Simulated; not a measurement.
Question: These are the eigenvalues of the occupied orbitals of an atom or ion with whole-number occupations (eV). Calculated with a radial shooting solver on a logarithmic mesh with Libxc functionals: Dirac Kohn-Sham, LDA (Slater exchange, Perdew-Wang correlation), spin-unpolarised, spherical densities, finite nucleus; Fermi nuclear charge, rms radius of each element as measured or else 0.836 A^(1/3) + 0.57 fm.

1s1/2: -115567.6
2s1/2: -21593.13
2p1/2: -20850.84
2p3/2: -17028.13
3s1/2: -5455.718
3p1/2: -5112.049
3p3/2: -4231.487
3d3/2: -3676.199
3d5/2: -3497.320
4s1/2: -1394.151
4p1/2: -1238.315
4p3/2: -1008.497
4d3/2: -757.2555
4d5/2: -714.9589
4f5/2: -384.4797
4f7/2: -373.4602
5s1/2: -315.4318
5p1/2: -254.6393
5p3/2: -199.9693
5d3/2: -110.4799
5d5/2: -102.3878
6s1/2: -55.0294
6p1/2: -37.3915
6p3/2: -28.3664
5f5/2: -11.0321
7s1/2: -10.1098

Which element is it, and in what charge state? The configuration may be excited. Open shells, if any, fill j = l - 1/2 first.

Answer: Z = 92, uranium, charge +1: U+ in [Rn] 5f3 7s2. The list shows which subshells hold electrons but not how many an open one holds; the 1s level, -4247 hartree, gives Z - s = 92.2 by -(Z - s)^2/2, which with screening and relativity narrows Z to a few neighbours, and the depths of the outer levels then fix element, charge and occupations together.

Time and hardware: the run behind this took 0.22 s of wall time on one thread (processor not recorded).
